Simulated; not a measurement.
Results of a calculation; reference values are marked as such.
Q: These are the eigenvalues of the occupied orbitals of an atom or ion with whole-number occupations (hartree). Level of theory: scalar-relativistic Kohn-Sham, PBE, spin-polarised, spherical densities, finite nucleus; Fermi nuclear charge, rms radius of each element as measured or else 0.836 A^(1/3) + 0.57 fm (a radial shooting solver on a logarithmic mesh with Libxc functionals).

orbital  eigenvalue
1s up     -3827.746
1s down   -3827.743
2s up     -704.6771
2s down   -704.6759
2p up     -594.3057
2p down   -594.3037
3s up     -175.8535
3s down   -175.8519
3p up     -144.8278
3p down   -144.8260
3d up     -115.9711
3d down   -115.9694
4s up     -44.18796
4s down   -44.18529
4p up     -34.03032
4p down   -34.02751
4d up     -23.15539
4d down   -23.15227
4f up     -11.40207
4f down   -11.39870
5s up     -10.27726
5s down   -10.26998
5p up      -7.24107
5p down    -7.23392
5d up      -3.91132
5d down    -3.89848
6s up      -2.59894
6s down    -2.54116
6p up      -1.86416
6p down    -1.79894

Which element is it, and in what charge state? The configuration may be excited. Open shells, if any, are filled with parallel spins first.

A: Z = 88, radium, charge +4: Ra4+ in [Hg] 6p4. The list shows which subshells hold electrons but not how many an open one holds; the 1s level, -3827.7 hartree, gives Z - s = 87.5 by -(Z - s)^2/2, which with screening and relativity narrows Z to a few neighbours, and the depths of the outer levels then fix element, charge and occupations together.

The calculation behind this took 0.33 s on one thread (processor not recorded).
